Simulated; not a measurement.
Input (CCSD(T)/def2-SVPD):

Input:
```yaml
crystal:
  periodic: [false, false, false]
  atoms:
    - {symbol: Te, position_ang: [0.02567394, -0.01476549, 0.31479981]}
    - {symbol: F, position_ang: [0.61677838, 1.22310707, -0.91040454]}
    - {symbol: F, position_ang: [-0.76511670, -1.13779537, -0.90843879]}
basis:
  gaussian:
    orbitals: def2-SVPD
total_charge: 1
magnetization: {spin_polarized: true, initial_magnetization: 1}
correlation: {method: ccsd_t, electrons: outside_noble_gas}
output: {forces: true}
```

End of the output:

```
cycle   6  -13.44779533 eV  change   -1.4e-3 eV  update   1.3e-3
cycle   7  -13.44812504 eV  change   -3.3e-4 eV  update   5.0e-4
cycle   8  -13.44797617 eV  change    1.5e-4 eV  update   1.9e-4
cycle   9  -13.44800863 eV  change   -3.2e-5 eV  update   6.5e-5
cycle  10  -13.44802896 eV  change   -2.0e-5 eV  update   2.6e-5
cycle  11  -13.44801406 eV  change    1.5e-5 eV  update   8.8e-6
cycle  12  -13.44802075 eV  change   -6.7e-6 eV  update   4.1e-6
cycle  13  -13.44801936 eV  change    1.4e-6 eV  update   1.5e-6
perturbative correction -0.39235198 eV, -0.0144186692 hartree
the calculation of the forces begins
Total energy: -12677.31858179 eV, -465.8828648854 hartree
Atom 0 at     0.025674    -0.014765     0.314800 Å, force     0.179195    -0.103058     2.197195 eV/Å
Atom 1 at     0.616778     1.223107    -0.910405 Å, force     0.510629     1.076989    -1.099451 eV/Å
Atom 2 at    -0.765117    -1.137795    -0.908439 Å, force    -0.689825    -0.973931    -1.097744 eV/Å
Dipole moment:     0.057185    -0.032888     0.701176 e Å
```
